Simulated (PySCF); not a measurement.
Several orderings of computed values.

All species are isolated and taken at one optimised geometry, non-relativistic unless stated; the electronic structure was computed with PySCF and density fitting.

The conformers computed, where there is a choice (atom-mapped SMILES and torsion angles):
- `[F:1][P:2]([F:3])[P:4]([SiH3:5])[SiH3:6]`: F1–P2–P4–Si5 -176°
- `[NH2:1][N:2]([SiH3:3])[CH:4]1[CH2:5][CH2:6]1`: N1–N2–C4–C5 149°, H–N1–N2–Si3 -139°, H–N1–N2–Si3 103°
- `[O:1]=[C:2]1[O:3][C@@H:4]([C:5]([F:6])([F:7])[F:8])[CH:9]=[C:10]1[F:11]`: O3–C4–C5–F6 177°
- `[F:1][C:2]1=[CH:3][O:4][CH:5]=[C:6]([C:7]([F:8])([F:9])[F:10])[O:11]1`: C5–C6–C7–F8 120°
- `[CH3:1][O:2][C@@:3]([CH3:4])([F:5])[C:6]#[N:7]`: C1–O2–C3–C4 179°
- `[CH2:1]=[N:2][Si@@H:3]([CH3:4])[NH:5][CH3:6]`: C1–N2–Si3–C4 106°, N2–Si3–N5–C6 -168°
- `[SiH3:1][CH2:2][C:3]1=[CH:4][CH:5]=[C:6]([Cl:7])[SiH2:8]1`: Si1–C2–C3–C4 -94°
- `[CH2:1]=[CH:2][CH+:3][CH3:4]`: C1–C2–C3–C4 180°
- `[CH2:1]=[N:2][SiH2:3][N:4]([CH3:5])[CH3:6]`: C1–N2–Si3–N4 -135°, N2–Si3–N4–C5 -34°

The conformers of `O=S1(=O)CCCO1` and `O=S1(=O)CC=C(F)C1` aren't listed.

Problem. Rank by dipole moment, highest first (PBE0/def2-SVPD at GFN2-xTB geometries).
A. `Cc1nn(C)nc1C`
B. `FP(P([SiH3])[SiH3])F`
C. `NN([SiH3])C1CC1`
D. `FC1=COC=C(C(F)(F)F)O1`
E. `O=C1O[C@@H](C(F)(F)F)C=C1F`

Solution. E (4.05 D), B (2.84 D), D (2.50 D), C (1.96 D), A (0.24 D).

Problem. Rank by lowest triplet excitation (Tamm–Dancoff), highest first (TDA PBE0/def2-SVPD at GFN2-xTB geometries).
A. `NN([SiH3])C1CC1`
B. `Cc1nn(C)nc1C`
C. `CO[C@@](C)(F)C#N`
D. `O=S1(=O)OCCC1`
E. `C=N[Si@@H](C)NC`

Solution. D (7.53 eV), C (6.30 eV), A (5.66 eV), B (4.64 eV), E (3.42 eV).

Problem. Give the two extremes of that set in kJ/mol.

Solution. `C=N[Si@@H](C)NC`: 330 kJ/mol; `O=S1(=O)CCCO1`: 727 kJ/mol.

Problem. Rank by lowest singlet excitation, highest first (TDDFT PBE0/def2-SVPD at GFN2-xTB geometries).
A. `FP(F)P([SiH3])[SiH3]`
B. `O=C1O[C@@H](C(F)(F)F)C=C1F`
C. `Cc1nn(C)nc1C`
D. `C1(F)=COC=C(C(F)(F)F)O1`
E. `O=S1(=O)CC=C(F)C1`
F. `O=S1(=O)CCCO1`

Solution. F (7.86 eV), E (6.83 eV), C (6.25 eV), B (5.00 eV), A (4.42 eV), D (4.11 eV).

Problem. Rank by HOMO–LUMO gap, highest first (PBE0/def2-SVPD at GFN2-xTB geometries).
A. `O=S1(=O)CC=C(F)C1`
B. `FP(F)P([SiH3])[SiH3]`
C. `CO[C@@](C)(F)C#N`
D. `Cc1nn(C)nc1C`
E. `O=C1O[C@@H](C(F)(F)F)C=C1F`
F. `FC1OC(C(F)(F)F)=COC=1`

Solution. C (9.04 eV), A (7.49 eV), D (7.09 eV), E (6.80 eV), B (5.81 eV), F (5.44 eV).

Problem. Give the two extremes of that set in kcal/mol.

Solution. `FC1=COC=C(C(F)(F)F)O1`: 126 kcal/mol; `CO[C@@](C)(F)C#N`: 209 kcal/mol.

Problem. Rank by electronic spatial extent ⟨r²⟩ about the centre of nuclear charge, highest first (CAM-B3LYP/def2-SVPD at GFN2-xTB geometries).
A. `[SiH3]/C=C\[SiH3]`
B. `CC1=NC=C(Cl)P=C1`
C. `Cc1cnc(Cl)cp1`
D. `[SiH3]CC1=CC=C(Cl)[SiH2]1`
E. `C=C[CH+]C`
F. `CC1=C[SiH2]C=C[Si@@H]1Cl`
G. `C=N[SiH2]N(C)C`

Solution. D (2184 bohr²), F (1735 bohr²), C (1452 bohr²), B (1429 bohr²), G (891 bohr²), A (706 bohr²), E (339 bohr²).

Problem. Rank by HOMO energy, highest first (PBE0/def2-SVPD at GFN2-xTB geometries).
A. `O=C1O[C@@H](C(F)(F)F)C=C1F`
B. `C1C(C1)N(N)[SiH3]`
C. `FC1=COC=C(C(F)(F)F)O1`
D. `O=S1(=O)CC=C(F)C1`
E. `O1CCCS1(=O)=O`
F. `FP(F)P([SiH3])[SiH3]`

Solution. B (-6.44 eV), C (-6.61 eV), F (-7.28 eV), D (-8.14 eV), E (-8.77 eV), A (-8.99 eV).

Wall-clock times: TDDFT PBE0/def2-SVPD (9 runs, 12 to 17 atoms), 18 s to 2.8 min each; TDDFT CAM-B3LYP/def2-SVPD (7 runs, 11 to 17 atoms), 14 s to 2.2 min each. They ran on one thread of various Arm Neoverse and Intel Xeon processors (where recorded). The times give a sense of scale, and aren't a controlled comparison. Some hosts were shared with other jobs, which can slow a run.
